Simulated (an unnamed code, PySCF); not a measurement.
2-methyl-1,3,2-diazaborolidine (C3H9BN2), SMILES CB1NCCN1.

Coordinates come from a B3LYP-D3(BJ)/def2-SVP optimisation. One conformer was computed; it need not be the lowest.

Vertical ionisation energy (IE) and electron affinity (EA) in eV. Rows of orbital energies are one-electron estimates. Where ΔSCF, EOM or ADC give a negative EA the extra electron is unbound and the value depends on the basis.

```csv
level,IE,EA
"−ε(HOMO), −ε(LUMO), ωB97X/def2-TZVP (PySCF)",___,___
"−ε(HOMO), −ε(LUMO), PBE/def2-TZVP (PySCF)",4.71,-0.18
"ΔSCF, PBE0/def2-SVPD (unnamed code), final states of multiplicity 2 and 2",8.08,-1.36
"ΔSCF, PBE/def2-SVPD (unnamed code), final states of multiplicity 2 and 2",7.86,-1.19
```

**Question.** Complete the blanks. (An estimate is asked for; the answer gives what the named calculation found.)

**Answer.** 
- −ε(HOMO), −ε(LUMO), ωB97X/def2-TZVP (PySCF), IE: 8.42
- −ε(HOMO), −ε(LUMO), ωB97X/def2-TZVP (PySCF), EA: -2.87

**Question.** What vertical singlet–triplet gap does ΔSCF give with PBE0/def2-SVPD (unnamed code) and with PBE/def2-SVPD (unnamed code)? (Estimate from the structure and the level; the computed values follow.)

**Answer.** 5.26 and 4.83 eV (triplet above singlet where positive).
